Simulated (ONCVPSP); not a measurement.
## PBE ONCV dataset for tellurium, scalar-relativistic all-electron reference.

The input file (ONCVPSP 4.0.1):

```
# ATOM AND REFERENCE CONFIGURATION
# atsym  z   nc   nv     iexc    psfile
  Te 52.00    9    2        4      upf
#
#   n    l    f
    1    0    2.00
    2    0    2.00
    2    1    6.00
    3    0    2.00
    3    1    6.00
    3    2   10.00
    4    0    2.00
    4    1    6.00
    4    2   10.00
    5    0    2.00
    5    1    4.00
#
# PSEUDOPOTENTIAL AND OPTIMIZATION
# lmax
    1
#
#   l,   rc,      ep,       ncon, nbas, qcut
    0    1.50    0.00    5    8    4.80
    1    1.85    0.00    4    8    5.20
#
# LOCAL POTENTIAL
# lloc, lpopt,  rc(5),   dvloc0
    4    3    1.30    0.00
#
# VANDERBILT-KLEINMAN-BYLANDER PROJECTORs
# l, nproj, debl
    0    2    2.40
    1    3    2.50
#
# MODEL CORE CHARGE
# icmod, fcfact, rcfact
    0    0.00    0.00
#
# LOG DERIVATIVE ANALYSIS
# epsh1, epsh2, depsh
   -2.00    5.00    0.02
#
# OUTPUT GRID
# rlmax, drl
    6.00    0.01
#
# TEST CONFIGURATIONS
# ncnf
    4
# nvcnf
#   n    l    f
    2
    5    0    2.00
    5    1    3.00
#
    2
    5    0    2.00
    5    1    2.00
#
    2
    5    0    2.00
    5    1    1.00
#
    2
    5    0    2.00
    5    1    3.50
#
```

Command:

```bash
oncvpsp.x < Te.dat > Te.out
```

Output (shortened: citation, most of the input echo, consistency checks and plot data are left out):

```
ONCVPSP  (Optimized Norm-Conservinng Vanderbilt PSeudopotential)
scalar-relativistic version 4.0.1

#   n    l    f        energy (Ha)
    1    0    2.00    -1.1623554E+03
    2    0    2.00    -1.7824669E+02
    2    1    6.00    -1.6000618E+02
    3    0    2.00    -3.5471808E+01
    3    1    6.00    -2.9543182E+01
    3    2   10.00    -2.0581524E+01
    4    0    2.00    -6.0411404E+00
    4    1    6.00    -4.2044566E+00
    4    2   10.00    -1.5307180E+00
    5    0    2.00    -5.5523108E-01
    5    1    4.00    -2.1877984E-01

Reference configufation results
  iterations    25
  all-electron total energy (Ha)   -6.79448158D+03

Begin loop to  construct optimized pseudo wave functions
and semi-local pseudopoentials for all angular momenta

   Wellstate for l =  0  n =  7
     eigenvalue =   1.8448
     asymptotic potential =   2.3448
     half-point radius =  4.0311

Calculating optimized projector #   1

 for l=   0

    Fraction of norm inside rc  0.193634
    Optimizing pswf for qcut=   4.80 a_B^-1,  ecut=  11.52 Ha

optimize: ERROR ps0norm > uunorm, code will stop
```

The run stopped because the continuity conditions at rc already need more norm inside rc than the all-electron wave has, so norm conservation cannot be met.

The run took about 0.34 s on one core of a shared server CPU.
